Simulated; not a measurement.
Ionisation ladder of manganese, from Mn22+ to Mn24+. Each ion is in the ground configuration listed by NIST, and IE = E(next ion) - E(this ion), with E = 0 for the bare nucleus. Calculated with a radial shooting solver on a logarithmic mesh with Libxc functionals: Dirac Kohn-Sham, relativistic LDA (MacDonald-Vosko exchange, VWN5 correlation), spin-unpolarised, spherical densities, finite nucleus; Fermi nuclear charge, rms radius 3.7057 fm.

species,configuration,E (hartree),"IE, Delta-SCF (eV)","IE, NIST (eV)",kind,error (eV)
Mn22+,[He] 2s1,-680.77445,1870.3,1879.9,theory,-9.6
Mn23+,[He],-612.04208,8148.4,8140.8,theory,+7.6
Mn24+,1s1,-312.59353,8506.1,8572.0,theory,-65.9

Reference values: NIST Atomic Spectra Database (exp. = measured, semi-emp. = semi-empirical, theory = theoretical value adopted there). The ionisation energy per charge of the ion left behind rises most, in proportion, at Mn23+ ([He]), from 81.318 to 339.52 eV. Spin polarisation and multiplet splitting are left out, so open shells lie too high by an amount that depends on their filling.

Beside tabulated values, note that spin-unpolarised runs miss the spin-polarisation part of the exchange energy of open shells.

Cost: 3 timed runs behind this needed 0.02 s of wall time each, on one thread (processor not recorded).
